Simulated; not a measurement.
Program: an electronic-structure code.

Input file:

```yaml
accuracy: low
crystal:
  lattice:
    - [5.501291, 0.0, 0.0]
    - [2.750645, 4.764258, 0.0]
    - [0.0, 0.0, 19.737678]
  atoms:
    - { symbol: Pd, position: [0.0, 0.0, 0.0506645] }
    - { symbol: Pd, position: [0.5, 0.0, 0.0506645] }
    - { symbol: Pd, position: [0.0, 0.5, 0.0506645] }
    - { symbol: Pd, position: [0.5, 0.5, 0.0506645] }
    - { symbol: Pd, position: [0.14155699, 0.18015723, 0.17586813] }
    - { symbol: Pd, position: [0.63511158, 0.1830117, 0.16644641] }
    - { symbol: Pd, position: [0.14419206, 0.67983821, 0.16893038] }
    - { symbol: Pd, position: [0.65173615, 0.66869975, 0.16932497] }
    - { symbol: Pd, position: [-0.17564307, 0.32329981, 0.2886861] }
    - { symbol: Pd, position: [0.34557404, 0.29113136, 0.29471137] }
    - { symbol: Pd, position: [-0.17731746, 0.81485033, 0.28948971] }
    - { symbol: Pd, position: [0.32796175, 0.81514863, 0.28625973] }
    - { symbol: Pd, position: [0.00590811, -0.01705362, 0.39691935] }
    - { symbol: Pd, position: [0.51930972, -0.02854455, 0.41761177] }
    - { symbol: Pd, position: [0.00561963, 0.4596864, 0.40227413] }
    - { symbol: Pd, position: [0.49725137, 0.47560983, 0.41231482] }
    - { symbol: Pd, position: [0.11183175, 0.70342237, 0.50573246] }
basis:
  ecutwfc: 420.0
kpoints:
  mp_grid: { grid: [3, 3, 1] }
hamiltonian:
  xc: pbe
  pseudopotentials: { kind: paw, paw: { folder: soft_1 } }
scf:
  occupations: { method: fermi_dirac, width: 0.1 }
  lower_state_search: "off"
  max_iter: 77
md:
  timestep: -0.5
  n_steps: 25
  ensemble: nvt_langevin
  temperature: 600.0
  initial_velocities: maxwell_boltzmann
  seed: 455744
  friction: 0.05
  constraints: [{ sites: [0, 1, 2, 3] }]
```

Command:

```bash
$ dft run input.yaml --threads 4 --pin off --max-ram 10240MiB --backend cpu --events-out ev --progress --plain --runs-dir out
```

Problem. What does the program answer?

Solution. The program refused the input.

```
Error: invalid value for `md.timestep`: must be finite and > 0; got -0.5 fs
```

The PBE dynamics run behind this (17 atoms in its input) lasted 0.02 s of wall time on 4 threads of AMD EPYC 9R45 (Zen 5). The host was shared with other jobs. The program was a development build.
